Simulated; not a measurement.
The same ligand exchange along the group O, S, Se.

Computed with an electronic-structure code on PBE0-D4/def2-TZVP structures; ΔE is electronic, products minus reactants. CCSD(T)/CBS is the MP2 limit (def2-TZVPP, def2-QZVPP) plus CCSD(T) − MP2 in def2-TZVPP, frozen cores. This one scheme is used for every species. Double bonds are as drawn, so ΔE can hold a change between cis and trans. Functionals use def2-TZVPP. For Se outer-core shells are correlated without core-valence functions, which leaves a few kJ/mol of doubt a bond. Scalar relativity is left out up to krypton. Each species was taken in one conformer, which may not be the lowest.

| reaction | CCSD(T)/CBS(def2) (kcal/mol) |
| --- | --- |
| `OBN[SiH3]` + `C=NC=N` → `C=N/C=N/[SiH3]` + `NBO` | 2.0 |
| `[SiH3]NBS` + `C=NC=N` → `C=N/C=N/[SiH3]` + `NBS` | 1.4 |
| `[SiH3]NB[SeH]` + `C=NC=N` → `C=N/C=N/[SiH3]` + `NB[SeH]` | ? |

Q: Fill in the missing values. (Estimate.)

A: Computed: `[SiH3]NB[SeH]` + `C=NC=N` → `C=N/C=N/[SiH3]` + `NB[SeH]`: +1.3 kcal/mol.

Largest T1 diagnostic: 0.015, for `C=N/C=N/[SiH3]`.

Wall-clock times of runs on species here: PBE0-D4/def2-TZVP vibrational analysis (6 runs), 53 s to 2.9 min each. They ran on 2 threads of Arm Neoverse V1 or Intel Xeon 6975P-C (where recorded). Some shared hosts; development build.
